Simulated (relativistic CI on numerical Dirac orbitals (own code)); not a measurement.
# Level scheme of Cf LVIII

Calculated at this level of theory: Dirac-Coulomb-Breit CI, KLI orbitals optimised for each configuration, model QED, unscaled Slater integrals (own radial code, finite nucleus).

Configuration list (outside the closed core [Ar] 3d10): 4s2.4p6.4d5, 4s2.4p6.4d4.4f, 4s2.4p5.4d6, 4s2.4p5.4d5.4f, 4s.4p6.4d6, 4s.4p6.4d5.4f, 4s2.4p6.4d4.5s, 4s2.4p6.4d3.4f.5s, 4s2.4p6.4d4.5p, 4s2.4p6.4d4.5d, 4s2.4p5.4d5.5s, 4s2.4p6.4d4.5f, 4p6.4d6.4f, 4s2.4p6.4d3.5s.5p, 4s.4p6.4d4.4f.5s, 4s2.4p6.4d4.5g, 4s2.4p6.4d4.6s, 4p6.4d7, 4p5.4d8, 4p5.4d7.4f, 4s2.4p6.4d3.5s2, 4s2.4p6.4d2.4f.5s2, 4s2.4p5.4d3.4f.5s2, 4s.4p6.4d3.4f.5s2. Double excitations out of closed p, d and f shells are left out; levels of such configurations are missing from the list, as are those of other unlisted configurations, and high levels can miss mixing partners. These lack a partner that the ground configuration has and come out too high: 4s2.4p5.4d5.5s.

The lowest level is 4s2.4p6.4d5 2D_5/2, with 27 % of that term; Hund's rules for 4s2.4p6.4d5 give 6S with J = 5/2, of which the calculation keeps J, while another term leads.

```
No.  Configuration  Term     J   E (eV)   %  Landé g  Lifetime (s)  jj configuration (%)
  1    4s2.4p6.4d5    2D   5/2    0.000  27    1.233                          4d5/2 (99)
  2    4s2.4p6.4d5    6S   5/2   70.780  30    1.320      1.82e-07  4d3/2^3 4d5/2^2 (98)
  3    4s2.4p6.4d5    4G   7/2   77.658  29    1.168      4.10e-07  4d3/2^3 4d5/2^2 (99)
  4    4s2.4p6.4d5    2H  11/2   78.605  46    1.091                4d3/2^3 4d5/2^2 (99)
  5    4s2.4p6.4d5    4D   3/2   79.046  38    1.120      1.98e-07  4d3/2^3 4d5/2^2 (99)
  6    4s2.4p6.4d5    2G   9/2   82.016  36    1.128      2.95e-04  4d3/2^3 4d5/2^2 (99)
  7    4s2.4p6.4d5    2D   5/2   84.783  40    1.121      1.43e-05  4d3/2^3 4d5/2^2 (98)
  8    4s2.4p6.4d5    2F   7/2   86.964  40    1.057      9.27e-06  4d3/2^3 4d5/2^2 (99)
  9    4s2.4p6.4d5    2S   1/2   87.732  36    1.712      6.11e-05  4d3/2^3 4d5/2^2 (97)
 10    4s2.4p6.4d5    2D   3/2   99.560  66    0.804      2.66e-06  4d3/2^3 4d5/2^2 (97)
 11    4s2.4p6.4d5    6S   5/2  147.803  39    1.341      9.73e-08  4d3/2^2 4d5/2^3 (97)
 12    4s2.4p6.4d5    4D   7/2  153.328  52    1.209      1.66e-07  4d3/2^2 4d5/2^3 (99)
 13    4s2.4p6.4d5    4G  11/2  153.648  51    1.094      2.49e-07  4d3/2^2 4d5/2^3 (99)
 14    4s2.4p6.4d5    4G   9/2  154.875  65    1.142      2.49e-07  4d3/2^2 4d5/2^3 (99)
 15    4s2.4p6.4d5    2I  13/2  157.014  99    1.068      1.28e-06  4d3/2^2 4d5/2^3 (99)
 16    4s2.4p6.4d5    4D   1/2  157.949  79    0.412      1.32e-07  4d3/2^2 4d5/2^3 (99)
 17    4s2.4p6.4d5    2F   5/2  159.537  42    1.017      1.81e-07  4d3/2^2 4d5/2^3 (99)
 18    4s2.4p6.4d5    4P   3/2  159.672  54    1.158      1.03e-07  4d3/2^2 4d5/2^3 (99)
 19    4s2.4p6.4d5    2H   9/2  163.388  52    1.103      1.64e-07  4d3/2^2 4d5/2^3 (99)
 20    4s2.4p6.4d5    2G   7/2  164.379  61    0.983      5.15e-07  4d3/2^2 4d5/2^3 (99)
 21    4s2.4p6.4d5    2D   3/2  165.578  81    0.866      3.93e-07  4d3/2^2 4d5/2^3 (97)
 22    4s2.4p6.4d5    4F   5/2  166.013  66    1.052      1.49e-07  4d3/2^2 4d5/2^3 (99)
 23    4s2.4p6.4d5    4P   1/2  170.185  50    1.740      2.17e-07  4d3/2^2 4d5/2^3 (95)
 24    4s2.4p6.4d5    2G   7/2  170.381  49    1.027      3.11e-07  4d3/2^2 4d5/2^3 (99)
 25    4s2.4p6.4d5    2G   9/2  175.350  81    1.102      5.81e-07  4d3/2^2 4d5/2^3 (99)
 26    4s2.4p6.4d5    2P   3/2  184.291  74    1.179      5.62e-07  4d3/2^2 4d5/2^3 (99)
 27    4s2.4p6.4d5    2D   5/2  187.667  82    1.177      3.53e-07  4d3/2^2 4d5/2^3 (98)
 28    4s2.4p6.4d5    4P   5/2  232.391  33    1.263      6.76e-08    4d3/2 4d5/2^4 (98)
 29    4s2.4p6.4d5    2F   7/2  238.293  28    1.181      9.73e-08    4d3/2 4d5/2^4 (99)
 30    4s2.4p6.4d5    2H  11/2  239.333  53    1.075      1.28e-07    4d3/2 4d5/2^4 (99)
```

Energies count from the lowest computed level; lifetimes are radiative, by E1, M1, E2, M2, E3 decay to levels of this space only; some are left blank where a channel outside the calculation adds to the decay or the decay crosses a small, uncertain gap. Filled j subshells are mostly left out of the jj labels.

The mean weight of the leading LS term, summed over parents, in these 30 levels is 53 %, and that of the leading jj configuration (from the same eigenvectors) 98 %, so jj coupling describes them better and the LS labels are nominal.

At this charge energies of transitions that change n are usually good to better than 1 %, and those within a shell (Δn = 0) to a few per cent.

LS names give the leading component of a level, which can be under half, so a name can repeat, a term be missing and a line seem to break the LS rules.

Time and hardware: the run behind this took 17 s on one thread of Intel Xeon Platinum 8375C (Ice Lake). The host was shared, so the time is rough.
